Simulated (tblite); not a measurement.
Species: C6H11OPS.
SMILES with atom numbers: `[CH3:1][O:2][C:3]1=[CH:4][CH2:5][P@@:6]([CH3:7])(=[S:8])[CH2:9]1` (hydrogens: H10, H11, H12 on C1; H13 on C4; H14, H15 on C5; H16, H17, H18 on C7; H19, H20 on C9)

Computed with GFN2-xTB (tblite), gas phase: L-BFGS steps from a force-field or distance-geometry start until the largest atomic force falls under 0.01 eV/Å.

Geometry at step 0:
```
atom  x, y, z in Å
C1      2.9646    1.1449    0.0330
O2      1.8144    0.9761    0.8628
C3      0.8272    0.1553    0.4169
C4      0.7489   -0.4814   -0.7710
C5     -0.4718   -1.3233   -1.0053
P6     -1.5717   -0.8771    0.3544
C7     -2.5542    0.4684   -0.3241
S8     -2.5628   -2.3132    1.1970
C9     -0.3277   -0.0250    1.3641
H10     3.6520    1.8097    0.5550
H11     3.4594    0.1917   -0.1461
H12     2.6706    1.6203   -0.9094
H13     1.5167   -0.4467   -1.5104
H14    -0.2030   -2.3839   -0.9964
H15    -0.9282   -1.0717   -1.9755
H16    -3.1517    0.9374    0.4804
H17    -3.2352    0.0900   -1.0847
H18    -1.9227    1.2270   -0.7747
H19    -0.7146    0.9408    1.7297
H20    -0.0153   -0.6287    2.2233
```

Task: What forces act on the atoms?

Result: 
| atom | Fx (eV/Å) | Fy (eV/Å) | Fz (eV/Å) |
| --- | --- | --- | --- |
| C1 | -0.498 | 0.146 | 0.160 |
| O2 | 0.340 | -0.049 | -0.119 |
| C3 | 0.133 | -0.209 | -1.023 |
| C4 | -0.036 | 0.541 | 1.190 |
| C5 | 0.786 | 0.094 | -0.781 |
| P6 | -0.819 | -0.847 | 0.568 |
| C7 | -0.712 | 0.865 | 0.038 |
| S8 | -0.048 | -0.002 | 0.029 |
| C9 | 0.531 | 0.510 | 0.365 |
| H10 | -0.157 | -0.039 | 0.142 |
| H11 | -0.020 | -0.093 | -0.098 |
| H12 | 0.082 | -0.145 | -0.023 |
| H13 | 0.217 | -0.008 | -0.269 |
| H14 | -0.193 | -0.053 | -0.017 |
| H15 | 0.026 | -0.236 | 0.129 |
| H16 | 0.212 | -0.272 | -0.299 |
| H17 | -0.074 | -0.118 | 0.040 |
| H18 | 0.156 | 0.113 | -0.040 |
| H19 | 0.191 | -0.248 | 0.013 |
| H20 | -0.118 | 0.051 | -0.004 |

The largest, 1.31 eV/Å, acts on P6 (C4 within 3 % of it); the rms over all components is 0.384 eV/Å. The forces sum to zero within rounding, as they must for an isolated molecule in no field.

Task: Give the force on P6 in Eh/bohr and in nN.

Result: 1.308 eV/Å ÷ 51.422 = 0.02544 Eh/bohr, and 1.308 eV/Å × 1.602 = 2.10 nN.

Task: How far is this geometry from the end of the optimisation?

Result: 0.116 eV above it, and 0.173 Å rms away after alignment. The bonds farthest from their final lengths, with half the difference of the two atoms' forces along the bond (positive lengthens):

```tsv
bond	now (Å)	final (Å)	force along bond (eV/Å)
C5–P6	1.805	1.852	+0.88
P6–C9	1.815	1.852	+0.72
P6–C7	1.799	1.836	+0.71
C1–O2	1.428	1.409	-0.41
C3=C4	1.350	1.332	-1.15
C7–H16	1.106	1.090	-0.61
```

The angle farthest from its final value is C5–P6–C9, 96.7° against 92.8°.

Of the 6 listed bonds off by 0.010 Å or more, this force points towards the final length in 6.

Run on one thread, Arm Neoverse N1 (shared host).
